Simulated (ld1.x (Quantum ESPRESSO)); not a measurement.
Scattering properties, ultrasoft potential for copper (Cu)

| Item | Value |
| --- | --- |
| Element | Cu |
| Generator | ld1.x (Quantum ESPRESSO) 7.5 |
| Type | ultrasoft |
| Functional | PW91 |
| Relativity | scalar-relativistic |
| Frozen core | [Ne] 3s2 |
| Valence charge | 17 |
| Reference configuration | 3p6 3d10 4s1 4p0 |
| Partial waves | 4s (bound): rcut 2.15, rcutus 2.30 bohr; 4s channel at 3.45 Ry: rcut 2.15, rcutus 2.30 bohr; 3p (bound): rcut 1.05, rcutus 1.20 bohr; 4p (bound, empty): rcut 1.05, rcutus 1.20 bohr; 3d (bound): rcut 1.10, rcutus 1.40 bohr; 3d channel at 0.4 Ry: rcut 1.10, rcutus 1.40 bohr; 4f channel at 0.25 Ry: rcut 1.90, rcutus 2.20 bohr |
| Local potential | all-electron potential smoothed inside 2.05 bohr (lloc = -1) |
| Core correction | a·sin(br)/r model core, default radius (core density twice the valence density) |
| Augmentation charge | PSQ, radius 0.80 bohr |

The phase is arctan(r·u′/u) with u = r·R(r), unwrapped; energies in Ry, scanned from -7 to 5 Ry. A pole is an energy at which the radial function vanishes at the test radius. The pseudo phase is shifted by a multiple of π to meet the all-electron one at the reference energy, and phase errors are pseudo minus all-electron; the curves can meet again beyond the range given. Levels narrower than the energy grid can be missing from the lists of poles.

Question: For each channel, where are the poles, and over which energies does the pseudopotential scatter like the atom?

Answer:

```tsv
channel	radius (bohr)	reference energy (Ry)	poles, all-electron	poles, pseudo	unbroken range about the reference energy with phases within 0.05 rad	phase error 1 Ry above the reference energy (rad)
s	2.49	-0.34	1.54	1.54	the whole range	-0.000
p	2.49	-0.06	-5.30, 2.65	-5.30, 2.65	the whole range	+0.000
d	2.49	-0.38	-0.25, 4.64	-0.25, 4.68	the whole range	-0.000
f	2.49	0.25	none	none	the whole range	+0.000
```

Phases in the f channel:

```csv
E (Ry),all-electron,pseudo
-7.00,1.433,1.433
-6.48,1.429,1.429
-5.96,1.424,1.424
-5.44,1.419,1.419
-4.92,1.413,1.413
-4.40,1.407,1.407
-3.88,1.399,1.399
-3.36,1.391,1.391
-2.84,1.381,1.381
-2.32,1.369,1.369
-1.80,1.355,1.355
-1.28,1.338,1.338
-0.76,1.317,1.317
-0.24,1.289,1.289
0.28,1.251,1.251
0.80,1.195,1.195
1.32,1.104,1.105
1.84,0.936,0.938
2.36,0.547,0.557
2.88,-0.311,-0.280
3.40,-1.000,-0.973
3.92,-1.282,-1.261
4.44,-1.418,-1.399
4.96,-1.500,-1.481
```

Timing: the run behind this took 1.2 s (wall time) on one thread (processor not recorded).
